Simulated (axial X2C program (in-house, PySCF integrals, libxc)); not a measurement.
## RgH⁺: cheaper levels and CCSD(T), with spin–orbit coupling

Computed with an in-house all-electron X2C program for linear molecules (integrals from PySCF). Two-component (2c) means X2C with spin–orbit coupling and atomic mean-field two-electron Coulomb and Gaunt terms. Basis: Rg dyall-cv3z [14s16p12d8f4g], H dyall-v3z [6s2p1d] (cores contracted in-house); Gaussian nuclei, density fitting, unrestricted open shells. Masses: Rg 282 u (mass number), H 1.008 u.

State: Ω = 5/2 (⟨Sz⟩ = 0.50, ⟨Lz⟩ = 2.00 at HF); fragments Rg+ + H.

```tsv
level	Re (Å)	ωe (cm⁻¹)	De (eV)
PBE0	1.549	2556.2	3.55
HF	1.533	2691.0	2.07
CCSD	1.541	2598.5	3.46
BLYP	1.572	2408.8	3.58
```

Correlated methods: 11 electrons correlated (number of frozen shells: Rg 6 s, 5 p, 3 d, 2 f; H none), 247 virtual spin orbitals or spinors in MP2, 90 natural virtuals in coupled cluster.

CCSD(T), same Hamiltonian and basis:

Re = 1.544 Å, ωe = 2571.7 cm⁻¹, De = 3.54 eV; T1 = 0.017 (Lee–Taylor normalisation).

Task: Give the differences from CCSD(T) in the columns below.

Result: 

| level | ΔRe (Å) | Δωe (cm⁻¹) | ΔDe (eV) |
| --- | --- | --- | --- |
| PBE0 | 0.005 | -16 | 0.01 |
| HF | -0.011 | 119 | -1.47 |
| CCSD | -0.003 | 27 | -0.08 |
| BLYP | 0.028 | -163 | 0.04 |

Occupations by symmetry block were frozen at the best pattern of an incomplete PBE0 search. De is counted from the lowest determinant-based energies of the atoms at the same level, without counterpoise correction. Density functionals use the spin component along the axis (collinear). CCSD and (T) use frozen natural virtuals with an MP2 correction for the truncation; (T) itself is uncorrected, so its De runs slightly low. The functionals have no current-density term, which raises determinants with orbital currents, atoms included.

Time and hardware: 4 timed runs behind this (inputs of 2 atoms) took 5.9 to 68 s of wall time each, on one thread of Arm Neoverse N1. The hosts were shared with other jobs, which can slow a run.
